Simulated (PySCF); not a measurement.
## Po⁺ (polonium, charge +1): UHF calculation

Configuration: [Xe] 4f14 5d10 6s2 6p3, high-spin 4S determinant. Computed with PySCF 2.14 in aug-cc-pwCVDZ-PP with ECP60MDF, with scalar relativity through the core potential.

- Total energy: -236.454651 hartree
- One-electron energy: -404.9637 hartree
- Hartree (Coulomb) energy: 185.5348 hartree
- Exchange energy: -17.0258 hartree
- ⟨S²⟩: 3.7545
- ⟨L²⟩: 0.000
- Sum of ⟨r⟩: 31.19 bohr
- Sum of ⟨r²⟩: 56.16 bohr²

```tsv
shell	electrons	mean orbital energy (eV)	rms radius, mean of both spins (bohr)
5s α	1	-205.78	0.875
5s β	1	-205.24	0.875
5p α	3	-135.97	0.990
5p β	3	-135.54	0.990
5d α	5	-51.306	1.26
5d β	5	-50.763	1.26
6s α	1	-32.875	2.20
6s β	1	-26.395	2.20
6p α	3	-17.903	2.79
```

Energies and moments cover only the electrons outside the core potential. Spin-orbit coupling, which splits the p, d and f shells strongly at this Z, is absent. Spin-orbit coupling is strong in this species (close to jj coupling), so the high-spin LS determinant is a model state, not a physical level.
